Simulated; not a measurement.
Results of a calculation; reference values are marked as such.
All-electron atom: Mc I in [Rn] 5f14 6d10 7s2 7p3 (a chosen configuration; the ground configuration is not known). Code: a radial shooting solver on a logarithmic mesh with Libxc functionals. Model: Dirac Kohn-Sham, LDA (Slater exchange, Perdew-Wang correlation), spin-unpolarised, spherical densities, finite nucleus; open shells fill j = l - 1/2 first; Fermi nuclear charge, rms radius 6.1 fm (estimated from 0.836 A^(1/3) + 0.57 fm).

Radial electron density D(r) = 4 pi r^2 rho(r):

```
   r/bohr * D(r) (the largest magnitude, 233, reaches the edge; | marks zero)
 0.001903 |                                  *
 0.002642 |                                          *
 0.003638 |                                                *
 0.005051 |                                                  *
 0.007011 |                                                *
 0.009733 |                                           *
  0.01351 |                                         *
  0.01861 |                                              *
  0.02583 |                                                     *
  0.03586 |                                                    *
  0.04978 |                                             *
   0.0691 |                                                   *
  0.09592 |                                                      *
   0.1321 |                                        *
   0.1834 |                                           *
   0.2546 |                                    *
   0.3534 |                   *
   0.4906 |                  *
    0.681 |            *
   0.9378 |      *
    1.302 |   *
    1.807 | *
    2.509 |*
    3.483 *
    4.835 *
    6.658 *
    9.242 *
    12.83 *
```

D(r) has 5 maxima, at r = 0.00513, 0.0294, 0.0858, 0.202, 0.464 bohr, and minima at 0.0129, 0.0514, 0.148, 0.395 bohr, inside which lie 2.30, 10.45, 30.38, 63.80 electrons.

The calculation behind this took 0.23 s (wall time) on one thread (processor not recorded).
